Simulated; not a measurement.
Values are calculated unless marked as measured or tabulated.
Bi II, 82 electrons, occupied as [Hg] 6p2.

Code: a radial shooting solver on a logarithmic mesh with Libxc functionals. Model: scalar-relativistic Kohn-Sham, exchange-only r2SCAN, spin-unpolarised, spherical densities, finite nucleus; meta-GGA in the generalised Kohn-Sham scheme; Fermi nuclear charge, rms radius 5.5211 fm.

Energy parts (eV):
| part | energy |
|---|---|
| total | -585627.46 |
| kinetic | 663940.26 |
| electron-nucleus | -1463068.42 |
| Hartree | 224105.67 |
| exchange | -10604.97 |

Orbitals (lengths in bohr, moments of r in powers of bohr; r(max) is where P^2 peaks):
| orbital | occ. | eigenvalue (eV) | r(max) | <r> | <r^4> | <r^2> |
|---|---|---|---|---|---|---|
| 1s | 2 | -90736.59 | 0.009660 | 0.01580 | 3.333e-07 | 0.0003464 |
| 2s | 2 | -16341.12 | 0.05618 | 0.06648 | 0.00004783 | 0.005244 |
| 2p | 6 | -13980.81 | 0.04691 | 0.06055 | 0.00004004 | 0.004487 |
| 3s | 2 | -3962.710 | 0.1583 | 0.1714 | 0.001707 | 0.03364 |
| 3p | 6 | -3285.344 | 0.1587 | 0.1736 | 0.001919 | 0.03498 |
| 3d | 10 | -2602.486 | 0.1296 | 0.1575 | 0.001478 | 0.02904 |
| 4s | 2 | -923.0150 | 0.3558 | 0.3770 | 0.03693 | 0.1603 |
| 4p | 6 | -699.9782 | 0.3757 | 0.4021 | 0.04964 | 0.1836 |
| 4d | 10 | -443.2906 | 0.3815 | 0.4223 | 0.06642 | 0.2057 |
| 5s | 2 | -168.1244 | 0.7724 | 0.8352 | 0.8754 | 0.7811 |
| 4f | 14 | -161.1789 | 0.3431 | 0.4412 | 0.1045 | 0.2324 |
| 5p | 6 | -105.6852 | 0.8609 | 0.9505 | 1.534 | 1.018 |
| 5d | 10 | -34.9725 | 1.031 | 1.230 | 5.212 | 1.752 |
| 6s | 2 | -21.4572 | 1.873 | 2.155 | 42.03 | 5.246 |
| 6p | 2 | -10.5580 | 2.376 | 2.821 | 131.1 | 9.065 |

The highest occupied level is 6p at -10.558 eV. The density falls to 0.001 e/bohr^3 at r = 4.37 bohr. The electron density at the nucleus is 3.212e+06 e/bohr^3 (large components only). Summed over all electrons, <r^2> = 61.15 bohr^2, which gives a Langevin (diamagnetic) susceptibility term of -48.4 x 10^-6 cm^3/mol.

The run behind this took 0.12 s of wall time on one thread (processor not recorded).
